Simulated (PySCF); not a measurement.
**A series of derivatives of C[SiH2]N[SiH](N)S**

Parent skeleton `[CH3:1][SiH2:2][NH:3][SiH:4]([NH2:5])[SH:6]`; one hydrogen on atom 4 is replaced by X. Hydrogens on one atom are averaged.

Calculated, not measured (PySCF 2.14.0 with density-fitted response routines): NMR shieldings at PBE0/pcSseg-1/GIAO, structure optimised with GFN2-xTB. In vacuum, non-relativistic Hamiltonian, rapidly exchanging positions averaged, single conformer.

Chemical shifts δ = σref − σ; ¹³C (σref 186.93) and ²⁹Si (σref 349.16) and ¹H (σref 31.72) against TMS; ¹⁵N (σref 267.73) against NH3; ³³S (σref 503.73) against CS2, all at this level.

Four derivatives gave (δ, ppm):
```tsv
compound	C1	Si2	N3	Si4	N5	S6	H(C1)	H(Si2)	H(S6)
1	-4.5	-36.9	54.6	-2.0	47.6	-168.0	0.19	4.84	0.87
2	-3.6	-35.5	43.1	0.1	38.3	-230.1	0.19	4.86	0.55
3	1.0	-32.7	43.0	-18.1	32.8	-192.7	0.45	4.82	0.57
4	-3.9	-35.9	42.0	-4.2	39.4	-246.7	0.21	4.89	1.55
```

Task: Their substituents are C2H5, NMe2, SH, allyl. Which is which?

Result: 1: X = SH (C[SiH2]N[Si](N)(S)S); 2: X = C2H5 (CC[Si@@](N)(S)N[SiH2]C); 3: X = NMe2 (C[SiH2]N[Si@](N)(S)N(C)C); 4: X = allyl (C=CC[Si@@](N)(S)N[SiH2]C).

Experimental scales use liquid or dissolved standards, which lie at an offset from isolated NH3 (liquid NH3: subtract about 20 ppm).

Timing: 4 timed runs behind this (PBE0/pcSseg-1 NMR shielding; inputs of 17 to 24 atoms) took 58 s to 2.3 min of wall time each, on one thread of Arm Neoverse N1 or Arm Neoverse V2. The hosts were shared, so the times are rough.
